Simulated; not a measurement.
Cu(amdMe)(C2H2) (C₆H₁₁CuN₂). Total charge 0; singlet. Geometry r2SCAN-D4/def2-SVP, basis def2-TZVP.

Cartesian coordinates in Å:
```
Cu 0.069 1.567 -0.453
N -0.844 -0.174 -0.682
C -1.892 -0.908 -1.329
C -0.024 -0.722 0.214
C -0.107 -2.168 0.617
N 0.861 0.153 0.687
C 1.870 -0.167 1.655
H -1.527 -1.798 -1.884
H -2.396 -0.260 -2.062
H -2.675 -1.268 -0.628
H 0.101 -2.818 -0.250
H -1.126 -2.412 0.959
H 0.602 -2.419 1.417
H 2.468 0.732 1.865
H 2.579 -0.948 1.311
H 1.457 -0.508 2.627
C 0.624 3.409 -0.563
C -0.350 3.223 -1.345
H 1.405 3.981 -0.073
H -1.097 3.505 -2.080
```

```tsv
run	HOMO (eV)	LUMO (eV)
A	-7.45	1.58
B	-4.84	-0.98
C	-4.14	-1.54
D	-4.30	-1.42
E	-5.36	-0.53
F	-5.23	-0.60
```

HSE06 is defined as in plane-wave codes, on full-range PBE exchange.

Problem. The runs used HSE06, PBE, PBE0, r2SCAN, r2SCAN0, ωB97X-V. Estimate which is which.

Solution. A ωB97X-V (range-separated); B HSE06 (range-separated); C PBE (0 % exact exchange); D r2SCAN (0 % exact exchange); E r2SCAN0 (25 % exact exchange); F PBE0 (25 % exact exchange). Exact exchange lowers occupied and raises empty levels; among semilocal functionals meta-GGAs tend to open the gap a little, and such runs are hard to tell apart. The gap grows from 2.60 eV (PBE) to 9.03 eV (ωB97X-V). The restricted singlet is unstable towards broken spin symmetry in Hartree–Fock (as tested in another run); at ωB97X-V/def2-TZVP, HSE06-D4/def2-TZVP, PBE-D4/def2-TZVP, r2SCAN-D4/def2-TZVP and others this wasn't settled.

Cost: 6 timed runs behind this (inputs of 20 atoms) took 8.5 to 29 s of wall time each (median 14 s), on 4 threads of Arm Neoverse V1. For example: PBE-D4/def2-TZVP single point, 8.5 s; r2SCAN-D4/def2-TZVP single point, 13 s; wB97X-V/def2-TZVP single point, 29 s. The times give a sense of scale, and aren't a controlled comparison. The hosts were shared, so the times are rough. The program was a development build.
